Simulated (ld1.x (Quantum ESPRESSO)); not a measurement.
polonium (Po): PAW pseudisation with LDA (PZ), scalar-relativistic reference atom.

- Element: polonium
- Generator: ld1.x (Quantum ESPRESSO) 7.5
- Type: PAW
- Functional: LDA (PZ)
- Relativity: scalar-relativistic
- Frozen core: [Kr] 4d10 4f14
- Valence charge: 24
- Reference configuration: 5s2 5p6 5d10 6s1.75 6p4.25
- Partial waves: 5s (bound): rcut 1.25, rcutus 1.35 bohr; 6s (bound): rcut 1.25, rcutus 1.35 bohr; 5p (bound): rcut 1.20, rcutus 1.55 bohr; 6p (bound): rcut 1.20, rcutus 1.55 bohr; 5d (bound): rcut 1.10, rcutus 1.15 bohr; 5d channel at 0.3 Ry: rcut 1.10, rcutus 1.15 bohr
- Local potential: all-electron potential smoothed inside 0.90 bohr (lloc = -1)
- Core correction: a·sin(br)/r model core inside 0.75 bohr
- Augmentation charge: BESSEL, radius 1.10 bohr

All-electron outer shells of the reference configuration (LDA (PZ), scalar-relativistic, ld1.x):

```tsv
shell	level (eV)	outermost node (bohr)	outermost maximum (bohr)
4d	-459.20	0.18	0.38
4f	-173.93	–	0.34
5s	-172.56	0.43	0.76
5p	-106.70	0.47	0.83
5d	-33.73	0.50	0.99
6s	-17.45	0.96	1.79
6p	-5.98	1.11	2.30
```

Results:

- Configuration tests: test run stopped at test 1 of 9 (negative rho)
- Lowest eigenvalue of the overlap operator: -0.25 (s channel); it is negative, so in a basis up to 400 Ry S is not positive definite and the file is unfit for use

The ghost test of this file was not conclusive. Its overlap operator is not positive definite in a basis up to 400 Ry (lowest eigenvalue s -0.25, p -0.17), so the file is unfit for use: the generalised eigenproblem breaks down once the basis is large enough, and its test numbers describe a broken file.

Generation and tests took about 1.8 s on one core of a shared server CPU.
